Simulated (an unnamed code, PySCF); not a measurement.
Mean bond length (Å) of eight silicon and germanium compounds: PBE-D3(BJ) beside ωB97X-D3(BJ), computed with the unnamed code and PySCF for isolated molecules in the bases named; differences from unrounded values. The eight are the first of their class met in an unordered collection, after screening for sound electronic states; none was chosen by its value. Each level has its own optimised geometry.

```csv
molecule,basis,ωB97X-D3(BJ),PBE-D3(BJ),difference
"H₆O₃Si₂, SMILES O[SiH2][SiH](O)O",def2-SVP,1.473,1.488,0.015
"CH5F2NSi, SMILES FC([SiH2]N)F",def2-SVP,1.389,1.401,0.012
"SiFCl2Br, SMILES F[Si](Cl)(Cl)Br",def2-SVP,1.958,1.979,0.021
"C3H7ClSi, SMILES [SiH2](/C=C/Cl)C",def2-SVP,1.392,1.401,0.009
"CH6O3Si2, SMILES O=C([SiH2]O)[SiH2]O",def2-SVP,1.483,1.498,0.015
"CH8N2OSi, SMILES CN[Si@@H](N)O",def2-SVP,1.281,1.290,0.010
"C3H5NSi2, SMILES C#CC1=N[SiH2][SiH2]1",def2-SVP,1.551,1.564,0.013
"bis(fluoromethyl)-hydroxysilane (C2H6F2OSi), SMILES O[SiH](CF)CF",def2-SVP,1.373,1.384,0.011
```

PBE-D3(BJ) lies below ωB97X-D3(BJ) in 0 and above it in 8 of the eight; the mean signed difference is 0.013 and the largest 0.021 Å.
